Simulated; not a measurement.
Computed with an electronic-structure code on PBE0-D4/def2-TZVP structures; ΔE is electronic, products minus reactants. CBS: MP2 limit from def2 TZ/QZ plus the TZ coupled-cluster correction, frozen cores. Functionals use def2-TZVPP. B3LYP here is the variant with VWN-RPA as its local correlation; programs differ in this. Each species was taken in one conformer, which may not be the lowest.

Consider the substitution at a C–N bond: `CCN(C)BCl` + `CCN` → `CCNCC` + `CNBCl`.

| level | ΔE (eV) |
| --- | --- |
| PBE0-D4 | 0.06 |
| B3LYP-D4 | 0.06 |
| ωB97X-V | 0.05 |
| PBE | 0.03 |
| SCS-MP2/def2-QZVPP | 0.09 |
| HF/CBS(def2) | -0.04 |
| MP2/CBS(def2) | 0.11 |
| CCSD/CBS(def2) | 0.07 |

**Question.** What does CCSD(T)/CBS give? (Estimate.)

**Answer.** The program gave: +0.09 eV. The listed levels differ from it by -0.03, -0.03, -0.04, -0.06, 0.00, -0.13, 0.02, -0.02 eV.

Largest T1 diagnostic among the species: 0.011.

The D4 term adds +0.06 eV with B3LYP and +0.03 eV with PBE0; it sums over pairs of atoms, weighted by their polarisabilities, and B3LYP, whose exchange is more repulsive, gets the larger term. In def2-TZVPP, CCSD(T) changes the Hartree–Fock value by +0.14 eV (the triples alone add +0.02 eV) and MP2 changes it by +0.16 eV.

CCSD(T)/CBS has its own doubt, a few kJ/mol and more with outer-core shells, so smaller differences from it don't rank the levels.

Wall times of runs on species here (9 to 16 atoms): PBE0-D4/def2-TZVPP single point (4 runs), 1.2 to 20 s each on 2 to 4 threads, plus one NVIDIA H100 GPU for one of the runs; PBE0-D4/def2-TZVP vibrational analysis (3 runs), 47 s to 4 min each on 2 to 4 threads. They ran on AMD EPYC 7R13 or Arm Neoverse V2 (where recorded). Some hosts and some GPUs were shared, so the times are rough. The program was a development build.
